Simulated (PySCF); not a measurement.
Checking a proposed structure

A compound C6H3F3O gives the data below (simulated from a calculation) and was assigned the structure `C=C(C#CC(F)(F)F)C=O`.

¹³C{¹H} NMR (computed): δ 167.5 (C), 149.0 (C), 148.4 (CH), 134.0 (C), 118.7 (CH), 116.5 (CH).

¹H NMR (300 MHz, computed): δ 7.62 (m, 1H), 6.94 (m, 1H), 6.84 (m, 1H).

- geometry from GFN2-xTB
- PBE0/pcSseg-1 with gauge-including orbitals
- run in PySCF
- relativity neglected, no solvent, single conformer

δ = σ(ref) − σ, references computed at the same level: TMS for ¹H, ¹³C.

Q: Compare with the shifts computed for the proposed structure, pairing carbons in order of shift.

A: Atoms are numbered as in `[CH2:1]=[C:2]([C:3]#[C:4][C:5]([F:6])([F:7])[F:8])[CH:9]=[O:10]`. Hydrogens are named by the atom that carries them.

| atom | computed for proposal | given list | difference |
| --- | --- | --- | --- |
| C9 | 190.7 | 167.5 | +23.2 |
| C1 | 150.2 | 149.0 | +1.2 |
| C2 | 130.8 | 148.4 | -17.6 |
| C5 | 124.3 | 134.0 | -9.7 |
| C3 | 92.4 | 118.7 | -26.3 |
| C4 | 88.2 | 116.5 | -28.3 |

The rms difference is 20.2 ppm and the largest -28.3 ppm at C4 (alkyne carbon). The carbon types in order of shift don't match either: CH, CH2, C, C, C, C for the proposal against C, C, CH, C, CH, CH in the data. The proposal doesn't fit.

Q: Which isomer fits?

A: `FC(F)=C(F)c1ccco1`.

1. Carbon types of the structure: 3 × C, 3 × CH, which accounts for all hydrogens.
2. δC 167.5, 134.0: fully substituted alkene carbon.
3. δC 149.0: substituted aromatic carbon next to the ring oxygen.
4. δC 148.4: aromatic CH next to the ring oxygen.
5. δC 118.7, 116.5: aromatic CH.

Other isomers checked: O=C1CC=C1C(F)=C(F)F (rms 29.7 ppm).

This is the structure that produced the data.

Splittings by ¹⁹F in the carbon and heteronuclear signals aren't shown, as no couplings were computed. Shifts are as computed. Against solution values, carbons near 30 ppm lie about +3 ppm off and those near 130 ppm about +5 ppm. Of 1211 compounds with measured shifts, 218 miss one by over three times the rms of a fit or turn the order of signals round; such compounds aren't used in these exercises. Multiplicities follow the n + 1 count of equivalent neighbours, as no J values were calculated; m marks all less simple cases, F and P coupling included.

Cost: 3 timed runs behind this (PBE0/pcSseg-1 NMR shielding; inputs of 13 atoms) took 25 to 38 s of wall time each, on one thread of Arm Neoverse V1 (where recorded). Some hosts were shared, so the times are rough.
